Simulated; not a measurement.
Reaction (substitution at a C–C bond): `FC(F)=CC(F)(F)F` + H–F → `FC=C(F)F` + trifluoromethane

Program: an electronic-structure code. Geometries: PBE0-D4/def2-TZVP. ΔE: electronic, gas phase. CCSD(T)/CBS adds triple-zeta CCSD(T) − MP2 to the extrapolated MP2 energy (def2 sets, frozen cores). This one scheme is used for every species. Functionals use def2-TZVPP. HSE06 is defined as in plane-wave codes.

Q: Is it downhill or uphill in electronic energy at CCSD(T)/CBS, and by how much? (An estimate is asked.)

A: Computed: Uphill: ΔE = +83.4 kJ/mol.

Q: What do these levels give: revPBE-D4, BHLYP-D4, CAM-B3LYP-D4, r2SCAN, PBE0, r2SCAN0, HSE06, CAM-B3LYP, LC-ωPBE, MP2/def2-TZVPP, CCSD/def2-TZVPP, CCSD(T)/def2-TZVPP? (Estimate.)

A: The calculation gave: revPBE-D4 73.3, BHLYP-D4 71.7, CAM-B3LYP-D4 70.1, r2SCAN 75.6, PBE0 71.7, r2SCAN0 78.1, HSE06 71.6, CAM-B3LYP 65.7, LC-ωPBE 71.9, MP2/def2-TZVPP 89.9, CCSD/def2-TZVPP 77.4, CCSD(T)/def2-TZVPP 79.9 kJ/mol.

Q: What do rigid-rotor, harmonic-oscillator terms from PBE0-D4/def2-TZVP frequencies (298.15 K, 1 bar) make of the CCSD(T)/CBS value? (Best estimate.)

A: the program gave: ΔZPE = +7.9 kJ/mol, ΔH = +87.6 kJ/mol, ΔS = 15 J/(mol·K), ΔG = +82.9 kJ/mol. Modes under 50 cm⁻¹ make the entropy rough.

Largest T1 diagnostic among the species: 0.013.

From PBE to PBE0 (25 % exact exchange), in def2-TZVPP and without D4, ΔE moves by +5.3 kJ/mol. The D4 term adds +7.6 kJ/mol with B3LYP and +4.2 kJ/mol with PBE0; it sums over pairs of atoms, weighted by their polarisabilities, and B3LYP, whose exchange is more repulsive, gets the larger term.

B3LYP here is the variant with VWN-RPA as its local correlation; programs differ in this.

Wall-clock times of runs on species here (2 to 9 atoms): revPBE-D4/def2-TZVPP single point (4 runs), 0.15 to 2.4 s each on 2 to 4 threads; BHLYP-D4/def2-TZVPP single point (4 runs), 0.2 to 3.6 s each on 2 to 4 threads; LC-wPBE/def2-TZVPP single point (2 runs), 0.7 to 2.8 s each on 4 threads; PBE0-D4/def2-TZVP vibrational analysis (4 runs), 1.2 s to 3 min each on 2 to 4 threads. They ran on Arm Neoverse V1 or Arm Neoverse V2 (where recorded). Some hosts were shared, and the program was a development build.
